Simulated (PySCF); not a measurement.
# Computed vibrations of [Ra(CH3)3]−

[Ra(CH3)3]− (singlet). PySCF 2.14.0, RKS PBE0, Ra CRENBL with ECP78, C def2-SVP, H def2-SVP; non-relativistic Hamiltonian with scalar-relativistic core potentials where named; density fitting; no spin-orbit coupling. Central differences of gradients.

```xyz
13

Ra    0.0000    0.0000    0.0000
C     2.9341   -0.0083    0.0000
H     3.3869    0.5094   -0.8778
H     3.3869    0.5094    0.8778
H     3.4062   -1.0176    0.0000
C    -1.4598    2.5452    0.0000
H    -2.1346    2.6785   -0.8778
H    -2.1346    2.6785    0.8778
H    -0.8219    3.4587    0.0000
C    -1.4743   -2.5369    0.0000
H    -1.2523   -3.1878   -0.8778
H    -1.2523   -3.1878    0.8778
H    -2.5844   -2.4411    0.0000
```

Run from Python with OMP_NUM_THREADS=2. Where DIIS fails, smearing, a level shift and second-order steps follow.
It took 96 s on 2 threads of Intel(R) Xeon(R) Platinum 8488C (Sapphire Rapids) (shared host).

(1) What are the harmonic wavenumbers and infrared intensities?

(2) Is this a minimum?

## Answers

(1) Modes are labelled in C3h; negative numbers are unstable modes, those under 60 cm⁻¹ near the noise; a finer grid moves soft modes by up to 10 cm⁻¹.
| cm⁻¹ | km/mol | symmetry |
| --- | --- | --- |
| -48 | – | a'' |
| -45 | – | e'' |
| -45 | – | e'' |
| -23 | – | a'' |
| 59 | 4.6 | e' |
| 59 | 4.6 | e' |
| 221 | 0.0 | a' |
| 227 | 0.0 | e'' |
| 227 | 0.0 | e'' |
| 232 | 198.8 | a'' |
| 242 | 43.8 | e' |
| 242 | 43.8 | e' |
| 268 | 0.0 | a' |
| 337 | 105.1 | e' |
| 337 | 105.1 | e' |
| 1056 | 4.0 | e' |
| 1056 | 4.0 | e' |
| 1057 | 0.0 | a' |
| 1421 | 1.3 | e' |
| 1421 | 1.3 | e' |
| 1421 | 0.0 | a' |
| 1423 | 0.0 | e'' |
| 1423 | 0.0 | e'' |
| 1423 | 7.0 | a'' |
| 2918 | 256.2 | e' |
| 2918 | 256.2 | e' |
| 2923 | 0.0 | a' |
| 2995 | 0.0 | e'' |
| 2995 | 0.0 | e'' |
| 2996 | 358.0 | a'' |
| 3004 | 0.0 | a' |
| 3006 | 159.7 | e' |
| 3006 | 159.7 | e' |

(2) Probably not: 3 unstable, though so soft as to be near the noise (and 1 more above −25 cm⁻¹, within the noise); the lowest moves the atoms so:
```
Ra   0.00  0.00 -0.01
C    0.00  0.00  0.05
H   -0.01 -0.29 -0.13
H    0.01  0.29 -0.13
H    0.00  0.00  0.36
C    0.00  0.00  0.05
H    0.25  0.14 -0.13
H   -0.25 -0.14 -0.13
H    0.00  0.00  0.36
C    0.00  0.00  0.05
H   -0.24  0.15 -0.13
H    0.24 -0.15 -0.13
H    0.00  0.00  0.36
```
